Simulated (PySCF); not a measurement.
Two-component Hartree-Fock for Pu⁶²⁺ (plutonium, charge +62)

Start: [Ar] 3d10 4s2 4p2; 4p1/2 filled at m_j = -1/2, +1/2. Calculated with PySCF 2.14 in an uncontracted even-tempered set (16 s from 11 bohr⁻², ratio 2.8; 14 p from 15 bohr⁻², ratio 2.8; 8 d from 26 bohr⁻², ratio 2.8; 4 f from 60 bohr⁻², ratio 3): generalised Hartree-Fock with the X2C-1e Hamiltonian and a Gaussian nucleus; one run each with spin-orbit coupling (SO) switched off, then screened by Boettger's factors.

| spinor shell | electrons | ε, spin-free (eV) | ε, screened SO (eV) | weight of nominal j (screened SO) | rms radius, screened SO (bohr) |
| --- | --- | --- | --- | --- | --- |
| 1s1/2 | 2 | -126430.2 | -126327.9 | 1.000 | 0.0148 |
| 2s1/2 | 2 | -27079.4 | -27042.6 | 1.000 | 0.0598 |
| 2p1/2 | 2 | -23060.0 | -26224.4 | 1.000 | 0.0500 |
| 3s1/2 | 2 | -9592.8 | -9577.0 | 1.000 | 0.151 |
| 3p1/2 | 2 | -8454.6 | -9221.2 | 1.000 | 0.143 |
| 3p3/2 | 4 | -8454.6 | -8168.6 | 1.000 | 0.161 |
| 3d3/2 | 4 | -7513.9 | -7632.7 | 1.000 | 0.138 |
| 3d5/2 | 6 | -7513.9 | -7418.9 | 1.000 | 0.143 |
| 4s1/2 | 2 | -4623.4 | -4618.1 | 1.000 | 0.314 |
| 4p1/2 | 2 | -4241.9 | -4486.9 | 1.000 | 0.301 |

Where does 2p3/2 lie, and what is the 2p spin-orbit splitting (screened SO)?

At -21941.0 eV, 4283.4 eV above 2p1/2.

| quantity | spin-free | screened SO |
| --- | --- | --- |
| E (hartree) | -26251.16103 | -26363.24723 |
| M_J | 0 | 0 |
| ⟨J²⟩ | 2.000 | 0.000 |
| ⟨L²⟩ | 2.000 | 1.452 |
| ⟨S²⟩ | 2.000 | 1.452 |

Breit and QED terms are absent; they matter most for the inner s and p1/2 levels.

Densities and radii are taken from the X2C orbitals without a picture-change correction, which distorts them close to the nucleus.

Without spin-orbit coupling the j labels of p, d and f shells carry no meaning; the spin-free column gives the mean over the occupied spinors of each nl shell.

Run times: of two timed runs behind this, the shorter needed 9.4 s of wall time and the longer 19 s, on one thread of Arm Neoverse N1. The hosts were shared, so the times are rough. Work shared with other runs, such as the integrals, isn't counted.
